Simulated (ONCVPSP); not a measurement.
Varying the ONCV potential for U

Base potential:

```
Element                 : U
Generator               : ONCVPSP 4.0.1
Type                    : optimised norm-conserving Vanderbilt (ONCV)
Functional              : Wu-Cohen
Relativity              : scalar-relativistic
Frozen core             : [Xe] 4f14 5d10
Valence charge          : 14
Reference configuration : 5f3 6s2 6p6 6d1 7s2
Partial waves           : 6s+7s: rc 2.75 bohr, ncon 4, nbas 8, qcut 5.5 1/bohr, 2 projectors; 6p: rc 2.30 bohr, ncon 4, nbas 8, qcut 6.4 1/bohr, 3 projectors, debl 2.1 Ha; 6d: rc 2.90 bohr, ncon 4, nbas 8, qcut 3.4 1/bohr, 2 projectors, debl 2.9 Ha; 5f: rc 1.25 bohr, ncon 5, nbas 9, qcut 8 1/bohr, 3 projectors, debl 3 Ha
Local potential         : polynomial inside 0.95 bohr (lpopt 5, dvloc0 6 Ha)
Core correction         : none
```

All-electron outer shells of the reference configuration (Wu-Cohen, scalar-relativistic, ld1.x):

| shell | level (eV) | outermost node (bohr) | outermost maximum (bohr) |
| --- | --- | --- | --- |
| 5d | -98.93 | 0.43 | 0.80 |
| 6s | -47.88 | 0.78 | 1.35 |
| 6p | -23.23 | 0.89 | 1.61 |
| 7s | -4.27 | 1.75 | 3.46 |
| 5f | -3.33 | 0.44 | 1.07 |
| 6d | -2.35 | 1.07 | 2.41 |

Cutoffs, loose and tight: the cutoffs (Ha) at which the residual kinetic energy of the hardest occupied pseudo-wave falls to 1 and 0.1 mHa per electron. They do not see the model core or the augmentation charge, which bear on the density cutoff. Test errors are all-electron minus pseudo excitation energies from the reference, over the configurations 5f3 6s2 6p6 6d1 7s1; 5f3 6s2 6p6 6d1 7s0; 5f3 6s2 6p6 6d0 7s0; 5f2 6s2 6p6 6d1 7s2. A dash means not determined; rows that change the core or the reference have their own tests. The largest error is taken over the tests solved by every variant that gives reliable tests at all: 5f2 6s2 6p6 6d1 7s2; 5f3 6s2 6p6 6d1 7s0; 5f3 6s2 6p6 6d1 7s1.

A true bound ghost makes a file unfit for plane-wave use even where its test errors are small: the radial tests pick states by their node count and pass the ghost by.

```csv
change,outcome,"cutoff, loose","cutoff, tight",bound ghosts,GHOST(+) flags above zero,largest test error (meV)
base,generated,193 Ha,219 Ha,"s, p, f",d,+57
d: qcut 2,generated,193 Ha,219 Ha,"s, p, f",d,+41
"all radii scaled by about 1.24 (s 3.42, p 2.86, d 3.60, f 1.56 bohr); local potential polynomial inside 1.18 bohr (lpopt 5, dvloc0 6 Ha)",generated,111 Ha,136 Ha,s,"p, d, f",+87
functional PBE,generated,193 Ha,219 Ha,"s, p, f",d,+57
"p: ncon 3, nbas 7",generated,193 Ha,219 Ha,"s, p, f",d,+59
f: debl 1.25,generated,193 Ha,219 Ha,"s, p, f","d, f",+57
f: nproj 1,generated,193 Ha,219 Ha,"s, p, f",d,+57
s: qcut 6.9; p: qcut 8; d: qcut 4.2; f: qcut 10,"failed: ERROR pspot: first pseudo wave function has node, program will stop",–,–,–,–,–
```

**Question.** What comes out with this change to the base: s: qcut 4?

**Answer.** outcome: generated; cutoff, loose: 193 Ha; cutoff, tight: 219 Ha; bound ghosts: s, p, f; GHOST(+) flags above zero: d; largest test error (meV): +74.

**Question.** What comes out with this change to the base: local potential polynomial inside 1.05 bohr (lpopt 5, dvloc0 0 Ha)?

**Answer.** outcome: generated; cutoff, loose: 193 Ha; cutoff, tight: 219 Ha; bound ghosts: s, p; GHOST(+) flags above zero: d, f; largest test error (meV): +57.

**Question.** What comes out with this change to the base: core [Rn], valence charge 6; reference 5f3 6d2 7s1; waves now 7s: rc 3.15 bohr, ncon 5, nbas 8, qcut 2.2 1/bohr, 2 projectors, debl 2.7 Ha; p scattering state at 0.18 Ha: rc 4.10 bohr, ncon 4, nbas 8, qcut 1.9 1/bohr, 2 projectors, debl 1 Ha; 6d: rc 3.85 bohr, ncon 4, nbas 9, qcut 3.4 1/bohr, 1 projector; 5f: rc 1.90 bohr, ncon 4, nbas 8, qcut 9.2 1/bohr, 3 projectors, debl 2 Ha; local potential polynomial inside 1.40 bohr (lpopt 5, dvloc0 0 Ha)?

**Answer.** outcome: generated, projector energies reset by the program; cutoff, loose: 33 Ha; cutoff, tight: 37 Ha; bound ghosts: s, p; GHOST(+) flags above zero: s, p, d; largest test error (meV): +32.

Time and hardware: 11 timed runs behind this (1 unconverged or failed) lasted 0.3 to 7.5 s of wall time each (median 6.7 s), on one thread (processor not recorded).
